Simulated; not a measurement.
Input (SVWN5/def2-TZVPD):

Input:
```yaml
crystal:
  periodic: [false, false, false]
  atoms:
    - {symbol: Sb, position_ang: [0.36954007, -0.02857774, 0.44969742]}
    - {symbol: Cl, position_ang: [0.78583708, 0.32362001, -1.75797415]}
    - {symbol: Cl, position_ang: [-1.89445728, -0.23788677, 0.40888190]}
basis:
  gaussian:
    orbitals: def2-TZVPD
hamiltonian:
  xc: {name: SVWN5}
total_charge: 2
magnetization: {spin_polarized: true, initial_magnetization: 1}
```

Output:

```
Functional definition: SVWN5
integrals: 0.07 GiB planned
973 factors; their error is unknown
mean field: 0.59 GiB planned
mean field evaluation 1: about -31455.9292 eV, gradient 5.2e1 eV
mean field evaluation 2: about -31359.2334 eV, gradient 1.4e2 eV
mean field evaluation 4: about -31467.3622 eV, gradient 2.2e1 eV
mean field evaluation 8: about -31469.8311 eV, gradient 7.4e0 eV
mean field evaluation 16: about -31470.2438 eV, gradient 3.0e0 eV
mean field evaluation 32: about -31470.2821 eV, gradient 5.1e-6 eV
mean field evaluation 64: about -31469.9545 eV, gradient 5.6e-1 eV
mean field evaluation 96: about -31469.1788 eV, gradient 4.3e-4 eV
mean field -31470.28207312 eV, -1156.5115348637 hartree, gradient 3.6e-6 eV, S^2 0.752110; 11 other end points of the search recorded, 0 dependent functions left out
reference -31470.28211323 eV, -1156.5115363377 hartree; 28, 27 occupied and 120, 121 virtual orbitals, 973 factors
Total energy: -31470.28211323 eV, -1156.5115363377 hartree
```

This state (charge 2, doublet) is run at the relaxed geometry of the species with charge 1 and multiplicity 1.
